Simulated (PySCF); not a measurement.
Cu2, singlet, geometry from GFN2-xTB (such geometries of metal compounds can be far from the true shape).

Here is a job for PySCF.
```python
from pyscf import gto, scf, dft, tdscf

mol = gto.Mole()
mol.atom = '''
    Cu   -0.00000000   -0.00000000   -1.11239381
    Cu    0.00000000    0.00000000    1.11239381
'''
mol.basis = '6-31g'
mol.verbose = 4
mol.build()

mf = dft.RKS(mol)
mf.xc = 'm062x'
mf.kernel()
td = mf.TDA()
td.nstates = 5
td.kernel()
td.analyze()
```

### Question
Give the HOMO-LUMO gap at the level M062X/6-31G, TDA (PySCF).

### Answer
4.72 eV

### Question
Give the number of basis functions at the level M062X/6-31G, TDA.

### Answer
54

### Question
What is the computed HOMO energy (M062X/6-31G, TDA)?

### Answer
-5.87 eV

### Question
What total energy does M062X/6-31G, TDA give?

### Answer
-3280.2130 Eh

### Question
Predict the lowest excitation energy found from M062X/6-31G, TDA.

### Answer
1.28 eV

### Question
Predict the nuclear repulsion energy from M062X/6-31G, TDA.

### Answer
200.0362 Eh
